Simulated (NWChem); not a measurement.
Molecule: C2H5FOSi; SMILES O=C[C@H](F)[SiH3]

```xyz
10

O      0.7801     2.0322    -0.0526
C     -0.2039     1.3781     0.2130
C     -0.5015     0.0285    -0.3986
F     -1.7387    -0.4231     0.0799
Si     0.8362    -1.2796     0.0588
H     -0.9648     1.7140     0.9518
H     -0.5662     0.1380    -1.4902
H      0.3663    -2.5976    -0.4347
H      0.9687    -1.3113     1.5361
H      2.1290    -0.9185    -0.5709
```
Atoms are numbered in this order, from 1.

All runs: NWChem. Medium grid unless said otherwise, to which SCAN and Minnesota functionals are sensitive. All runs use the structure optimised with B3LYP/6-31G* (spherical d).

Q: Predict the results for M06-2X/def2-TZVP. Quantities: highest occupied level (eV); orbital gap (eV); dipole (D).

A: 
| Property | Result |
|---|---|
| highest occupied level (eV) | -9.43 |
| orbital gap (eV) | 9.15 |
| dipole (D) | 1.41 |
